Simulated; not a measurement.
Vertical ionisation energy (eV) of eight silicon and germanium compounds: PBE beside CAM-B3LYP, computed with an electronic-structure code for isolated molecules in the bases named; differences from unrounded values. The eight are the first of their class met in an unordered collection, after screening for sound electronic states; none was chosen by its value. Functionals give these values as differences of separate SCF runs (ΔSCF), EOM-CCSD as a root; each molecule has one DFT geometry for both levels.

```tsv
molecule	basis	CAM-B3LYP
C3H7NSi, SMILES [SiH3]C1=NCC1	def2-SVPD	9.60
C2H6FNSi, SMILES CN(C)[Si]F (connectivity only; charge and spin as stated), neutral, multiplicity 1	def2-SVPD	9.26
Ge(H)2(Cl)(Et) (C2H7ClGe), SMILES C[CH2][GeH2][Cl]	def2-SVPD	10.54
Si(AsH2)(F)(OH)2 (AsFH4O2Si), SMILES [Si](F)([AsH2])(O)O	def2-SVPD	10.17
Si(CCH)(F)2(Me) (C3H4F2Si), SMILES C#C[Si](C)(F)F	def2-SVPD	11.31
Ge(Cl)2(OH)2 (Cl2GeH2O2), SMILES [OH][Ge]([OH])([Cl])[Cl]	def2-SVPD	11.98
BClGeH4O, SMILES O[B](Cl)[GeH3]	def2-SVPD	10.67
Si(F)2(H)(NCO) (CHF2NOSi), SMILES C(=O)=N[SiH](F)F	def2-SVPD	12.18
```

Estimate the PBE values and say how PBE differs from CAM-B3LYP over the set. (An estimate is asked for; the answer gives what the named calculation found.)


| molecule | PBE | difference |
|---|---|---|
| C3H7NSi, SMILES [SiH3]C1=NCC1 | 9.29 | -0.31 |
| C2H6FNSi, SMILES CN(C)[Si]F (connectivity only; charge and spin as stated), neutral, multiplicity 1 | 9.01 | -0.25 |
| Ge(H)2(Cl)(Et) (C2H7ClGe), SMILES C[CH2][GeH2][Cl] | 9.93 | -0.62 |
| Si(AsH2)(F)(OH)2 (AsFH4O2Si), SMILES [Si](F)([AsH2])(O)O | 9.83 | -0.33 |
| Si(CCH)(F)2(Me) (C3H4F2Si), SMILES C#C[Si](C)(F)F | 10.86 | -0.45 |
| Ge(Cl)2(OH)2 (Cl2GeH2O2), SMILES [OH][Ge]([OH])([Cl])[Cl] | 10.83 | -1.15 |
| BClGeH4O, SMILES O[B](Cl)[GeH3] | 10.20 | -0.47 |
| Si(F)2(H)(NCO) (CHF2NOSi), SMILES C(=O)=N[SiH](F)F | 11.69 | -0.49 |
PBE lies below CAM-B3LYP in 8 and above it in 0 of the eight; the mean signed difference is -0.51 and the largest -1.15 eV.
